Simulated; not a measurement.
Reactions of `[OH][AlH][CH2][SeH]`.

Calculated with an electronic-structure code (gas phase, PBE0-D4/def2-TZVP geometries, no zero-point term in ΔE). CCSD(T)/CBS adds triple-zeta CCSD(T) − MP2 to the extrapolated MP2 energy (def2 sets, frozen cores). This one scheme is used for every species, atoms too. Functionals use def2-TZVPP. B3LYP here is the variant with VWN-RPA as its local correlation; programs differ in this. No spin–orbit coupling; open shells (•) take unrestricted orbitals. Spin–orbit coupling would lower the free atoms: a little for Al, C, O; clearly for Se. Bonds to Se are less sure, by a few kJ/mol each and by 10 to 20 or more in all where they break to atoms, as the def2 sets lack core-valence functions. Scalar relativity is left out up to krypton. Each species was taken in one conformer, which may not be the lowest. Close contacts that the SMILES don't draw, and that count in the energies: Se···Al 2.72 Å in `[OH][AlH][CH2][SeH]`.

```json
{"reaction": "`[OH][AlH][CH2][SeH]` → Al• + C• + 5 H• + O• + Se•", "B2PLYP (kcal/mol)": "702.7", "B3LYP-D4 (kcal/mol)": "709.0", "r2SCAN-D4 (kcal/mol)": "715.9"}
{"reaction": "`[OH][AlH][CH2][SeH]` + H₂ → `[CH3][AlH][OH]` + H₂Se", "B2PLYP (kcal/mol)": "-15.2", "B3LYP-D4 (kcal/mol)": "-14.2", "r2SCAN-D4 (kcal/mol)": "-12.6"}
{"reaction": "`[OH][AlH][CH2][SeH]` + `CC[SiH3]` → `[SiH3]CC[SeH]` + `[CH3][AlH][OH]`", "B2PLYP (kcal/mol)": "0.9", "B3LYP-D4 (kcal/mol)": "0.9", "r2SCAN-D4 (kcal/mol)": "2.3"}
{"reaction": "`[OH][AlH][CH2][SeH]` + `C1=NC1` → `[SeH]C1=NC1` + `[CH3][AlH][OH]`", "B2PLYP (kcal/mol)": "-6.0", "B3LYP-D4 (kcal/mol)": "-6.2", "r2SCAN-D4 (kcal/mol)": "-5.7"}
{"reaction": "`[OH][AlH][CH2][SeH]` + NH₃ → `[NH2][AlH][OH]` + `C[SeH]`", "B2PLYP (kcal/mol)": "-20.6", "B3LYP-D4 (kcal/mol)": "-19.7", "r2SCAN-D4 (kcal/mol)": "-17.9"}
{"reaction": "`[OH][AlH][CH2][SeH]` + CH₃OH → `CO[CH2][AlH][OH]` + H₂Se", "B2PLYP (kcal/mol)": "15.6", "B3LYP-D4 (kcal/mol)": "14.4", "r2SCAN-D4 (kcal/mol)": "16.4"}
{"reaction": "`[OH][AlH][CH2][SeH]` + PH₃ → `P[SeH]` + `[CH3][AlH][OH]`", "B2PLYP (kcal/mol)": "-13.4", "B3LYP-D4 (kcal/mol)": "-13.5", "r2SCAN-D4 (kcal/mol)": "-12.5"}
```

Give the CCSD(T)/CBS values in the same order. (Best estimate.)

Computed: 717.0, -12.9, 1.5, -3.4, -18.4, 17.5, -12.2 kcal/mol.

Largest T1 diagnostic: 0.018, for Al•.

Wall-clock times of runs on species here (2 to 12 atoms): PBE0-D4/def2-TZVPP single point (15 runs), 0.05 to 3.5 s each; B3LYP-D4/def2-TZVPP single point (15 runs), 0.1 to 5.5 s each; r2SCAN-D4/def2-TZVPP single point (15 runs), 0.2 to 6.5 s each; PBE0-D4/def2-TZVP relaxation (15 runs), 0.15 to 25 s each; CCSD(T)/def2-TZVPP single point (15 runs), 0.1 s to 3.7 min each; PBE0-D4/def2-TZVP vibrational analysis (14 runs), 0.15 s to 2 min each. They ran on 2 to 4 threads of various AMD EPYC, Arm Neoverse and Intel Xeon processors (where recorded). Some hosts were shared, and the program was a development build.
